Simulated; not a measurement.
Cost and result up the ladder for TaCl2Me3 (C3H9Cl2Ta) (15 atoms). Charge 0, multiplicity 1. Geometry: PBE0-D4/def2-SVP.

```xyz
15

Ta    0.006   -0.008   -0.004
Cl    1.353   -1.681   -0.927
Cl   -1.341    1.666    0.916
C    -0.399   -1.254    1.695
H     0.352   -0.985    2.463
H    -0.289   -2.325    1.468
H    -1.399   -1.070    2.117
C    -1.282   -0.078   -1.718
H    -1.704    0.910   -1.960
H    -2.119   -0.752   -1.451
H    -0.780   -0.489   -2.607
C     1.682    1.330    0.023
H     1.681    1.849   -0.955
H     2.641    0.798    0.126
H     1.598    2.090    0.814
```

The program on 4 threads of Arm Neoverse V1 on a shared host. Times are rough, and most runs start from the orbitals of an earlier one. r2SCAN0-D4/def2-TZVP serves as the yardstick here, not as an exact answer. Differences are given only for rows in sets of like size (and for xTB, whose basis is part of the method), since another set adds its own error. Binding counts from free atoms at the same level (Ta quartet, Cl doublet, C triplet, H doublet; other spins of the atoms weren't run), without zero-point energy or a counterpoise term.

In the def2 sets Ta takes a core potential; there is no spin–orbit coupling. LC-ωPBE has ω = 0.4 bohr⁻¹. Correlated methods freeze 13 core orbitals; core or outer-core shells of Ta are correlated, in sets that lack core-valence functions. The rows differ in basis, and correlated rows in double-zeta sets carry the largest basis error.

Correlated methods converge slowly with the basis, most of all in double-zeta sets.

```csv
level,functions,binding energy per atom (eV),difference from r2SCAN0-D4/def2-TZVP (eV)
MP2/def2-TZVP,261,3.85,-0.02
PBE0-D4/def2-TZVP,261,3.91,0.04
PBE-D4/def2-TZVP (with forces),261,3.98,0.11
r2SCAN-D4/def2-TZVP,261,3.94,0.07
PBE-D4/def2-SVP,155,3.99,–
LC-ωPBE/def2-TZVP,261,3.87,0.00
CCSD(T)/def2-SVP,155,3.73,–
PBE0-D4/def2-SVP,155,3.92,–
revPBE-D4/def2-TZVPD,327,3.89,0.02
r2SCAN0-D4/def2-TZVP,261,3.87,0.00
revPBE-D4/def2-TZVP,261,3.89,0.02
PBE0-D4/def2-TZVPD,327,3.91,0.04
PBE-D4/def2-TZVPD,327,3.98,0.10
```

Task: Estimate how long each takes.

Result: PBE-D4/def2-SVP 2.5 s; PBE0-D4/def2-SVP 3.1 s; revPBE-D4/def2-TZVP 3.9 s; PBE-D4/def2-TZVP (with forces) 4.7 s; LC-ωPBE/def2-TZVP 5.5 s; MP2/def2-TZVP 6 s; PBE0-D4/def2-TZVP 7 s; PBE-D4/def2-TZVPD 7 s; revPBE-D4/def2-TZVPD 7 s; r2SCAN-D4/def2-TZVP 8.5 s; PBE0-D4/def2-TZVPD 11 s; r2SCAN0-D4/def2-TZVP 11 s; CCSD(T)/def2-SVP 58 s. On shared hardware such times vary by a factor of up to 3.
